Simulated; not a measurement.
Values are calculated unless marked as measured or tabulated.
Question: The mean radii <r> (bohr) of the occupied orbitals of an atom or ion are listed with their occupations. Level of theory: Dirac Kohn-Sham, HCTH/407, spin-unpolarised, spherical densities, point nucleus (a radial shooting solver on a logarithmic mesh with Libxc functionals).

| orbital | occ. | <r> |
|---|---|---|
| 1s1/2 | 2 | 0.01197 |
| 2s1/2 | 2 | 0.04937 |
| 2p1/2 | 2 | 0.03949 |
| 2p3/2 | 4 | 0.05088 |
| 3s1/2 | 2 | 0.1292 |
| 3p1/2 | 2 | 0.1208 |
| 3p3/2 | 4 | 0.1412 |
| 3d3/2 | 4 | 0.1211 |
| 3d5/2 | 6 | 0.1269 |
| 4s1/2 | 2 | 0.2787 |
| 4p1/2 | 2 | 0.2757 |
| 4p3/2 | 4 | 0.3146 |
| 4d3/2 | 4 | 0.3081 |
| 4d5/2 | 6 | 0.3192 |
| 4f5/2 | 6 | 0.3017 |
| 4f7/2 | 8 | 0.3070 |
| 5s1/2 | 2 | 0.5662 |
| 5p1/2 | 2 | 0.5835 |
| 5p3/2 | 4 | 0.6652 |
| 5d3/2 | 4 | 0.7269 |
| 5d5/2 | 6 | 0.7549 |
| 6s1/2 | 2 | 1.252 |
| 6p1/2 | 2 | 1.397 |
| 6p3/2 | 4 | 1.680 |
| 5f5/2 | 6 | 1.088 |
| 5f7/2 | 6 | 1.132 |
| 7s1/2 | 1 | 3.566 |

Name the element and its charge. Open shells, if any, fill j = l - 1/2 first.

Answer: Z = 100, fermium, charge +1: Fm+ in [Rn] 5f12 7s1. The 1s radius gives Z: for a bare nucleus <r> = (2 gamma + 1)/(2Z) with gamma = sqrt(1 - (Z/c)^2), 0.01184 bohr for Z = 100, and screening makes it slightly larger (0.01197 here). The occupations add up to 99, and the charge is Z minus that.

The run behind this needed 0.36 s of wall time on one thread of Intel Xeon Platinum 8259CL. The host was shared, so the time is rough.
